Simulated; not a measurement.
Reactions of C$_{2}$H$_{9}$BOSi, SMILES `BOC(C)[SiH3]`.

Gas-phase electronic energies from the program, PBE0-D4/def2-TZVP geometries. CBS: MP2 limit from def2 TZ/QZ plus the TZ coupled-cluster correction, frozen cores. This one scheme is used for every species. Double bonds are as drawn, so ΔE can hold a change between cis and trans. DFT in def2-TZVPP. For Ge, Sc, Se outer-core shells are correlated without core-valence functions, which leaves a few kJ/mol of doubt a bond. Scalar relativity is left out up to krypton. One conformer a species, not always the lowest.

```csv
reaction,MP2/CBS(def2) (eV),B2PLYP (eV),CCSD(T)/CBS(def2) (eV)
`BOC(C)[SiH3]` + `B[SiH2]CS` → `B[SiH2]CS[SiH3]` + `BOCC`,-0.83,-0.79,-0.79
`BOC(C)[SiH3]` + `CO[SiH](F)S` → `CO[SiH]([SiH3])S` + `BOC(C)F`,1.90,1.75,1.77
`BOC(C)[SiH3]` + `C[SeH]` → `C[Se]C` + `BOC[SiH3]`,0.07,0.07,0.10
`BOC(C)[SiH3]` + H₂O → `CC(O)[SiH3]` + `BO`,0.13,0.06,0.12
`BOC(C)[SiH3]` + `CC(=N)N` → `BCC(=N)N` + `CC(O)[SiH3]`,1.54,1.60,1.54
`BOC(C)[SiH3]` + `[SiH3][NH][GeH3]` → `[SiH3][N]([SiH3])[GeH3]` + `BOCC`,-0.89,-0.83,-0.86
`BOC(C)[SiH3]` → `CB(C)O[SiH3]`,-2.55,-2.47,-2.47
`BOC(C)[SiH3]` + `[OH][Sc]([OH])[OH]` → `[OH][Sc]([OH])[O][SiH3]` + `BOCC`,-1.43,-1.47,-1.43
`BOC(C)[SiH3]` + `O/C=[CH]\[AlH2]` → `O/C=[C](\[AlH2])[SiH3]` + `BOCC`,-0.42,-0.38,-0.38
`BOC(C)[SiH3]` + HCl → `BCl` + `CC(O)[SiH3]`,0.56,0.58,0.58
```

Largest T1 diagnostic: 0.016, for `[OH][Sc]([OH])[OH]`.

Wall times of runs on species here (2 to 14 atoms): PBE0-D4/def2-TZVPP single point (24 runs), 0.2 to 14 s each; PBE0-D4/def2-TZVP relaxation (24 runs), 0.65 s to 5 min each; CCSD(T)/def2-TZVPP single point (24 runs), 0.25 s to 13 min each; PBE0-D4/def2-TZVP vibrational analysis (20 runs), 0.8 s to 10 min each. They ran on 2 to 4 threads of various Arm Neoverse and Intel Xeon processors (where recorded). Some hosts were shared, and the program was a development build.
